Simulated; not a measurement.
Q: The mean radii <r> (bohr) of the occupied orbitals of an atom or ion are listed with their occupations. Calculated with a radial shooting solver on a logarithmic mesh with Libxc functionals: scalar-relativistic Kohn-Sham, SCAN, spin-polarised, spherical densities, finite nucleus; meta-GGA in the generalised Kohn-Sham scheme; Fermi nuclear charge, rms radius of each element as measured or else 0.836 A^(1/3) + 0.57 fm.

| orbital | occ. | <r> |
|---|---|---|
| 1s down | 1 | 0.01280 |
| 1s up | 1 | 0.01280 |
| 2s up | 1 | 0.05369 |
| 2s down | 1 | 0.05369 |
| 2p up | 3 | 0.05064 |
| 2p down | 3 | 0.05064 |
| 3s up | 1 | 0.1386 |
| 3s down | 1 | 0.1386 |
| 3p up | 3 | 0.1438 |
| 3p down | 3 | 0.1438 |
| 3d up | 5 | 0.1312 |
| 3d down | 5 | 0.1312 |
| 4s up | 1 | 0.2987 |
| 4s down | 1 | 0.2987 |
| 4p up | 3 | 0.3233 |
| 4p down | 3 | 0.3233 |
| 4d up | 5 | 0.3349 |
| 4d down | 5 | 0.3348 |
| 4f up | 7 | 0.3274 |
| 4f down | 7 | 0.3273 |
| 5s up | 1 | 0.6130 |
| 5s down | 1 | 0.6125 |
| 5p up | 3 | 0.6889 |
| 5p down | 3 | 0.6886 |
| 5d up | 5 | 0.7936 |
| 5d down | 5 | 0.7943 |
| 6s up | 1 | 1.286 |
| 6s down | 1 | 1.295 |
| 6p up | 3 | 1.515 |
| 6p down | 3 | 1.522 |
| 5f up | 4 | 1.065 |

Name the element and its charge. Open shells, if any, are filled with parallel spins first.

A: Z = 96, curium, charge +6: Cm6+ in [Rn] 5f4. The 1s radius gives Z: for a bare nucleus <r> = (2 gamma + 1)/(2Z) with gamma = sqrt(1 - (Z/c)^2), 0.01264 bohr for Z = 96, and screening makes it slightly larger (0.01280 here). The occupations add up to 90, and the charge is Z minus that.

Time and hardware: the calculation behind this needed 0.35 s of wall time on one thread (processor not recorded).
